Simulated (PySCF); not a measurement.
**AcB: from constants to spectrum**

UHF-MP2 constants of AcB, quintet, about 0.1 electrons in the 5f shell (Mulliken) (PySCF, spin-free X2C with a Gaussian nucleus, basis sets Ac ANO-RCC-VDZP, B ANO-RCC-VDZP; masses 227.0277 and 11.0093 u):

```
ωe              : 555.4 cm⁻¹
ωexe            : 1.83 cm⁻¹
Be              : 0.27204 cm⁻¹
αe              : 0.00120 cm⁻¹
D (centrifugal) : 2.61e-07 cm⁻¹
```

Q: Give the vibrational terms G(v) and spacings up to v = 3.

A: G(v) = ωe(v+½) − ωexe(v+½)².

```csv
v,G(v) (cm⁻¹),G(v) − G(v−1),Bv (cm⁻¹)
0,277,,0.2714
1,829,552,0.2702
2,1377,548,0.2690
3,1921,544,0.2678
```

A state of this spin cannot dissociate to the ground-state fragments, so its own limit lies higher than the one that De refers to.

Correlated steps freeze 35 core orbitals. These are scalar-relativistic numbers at best; spin–orbit coupling would shift them, the dissociation energy most. With d or f electrons several states lie close, and the lowest PBE0 determinant need not be the measured ground state.
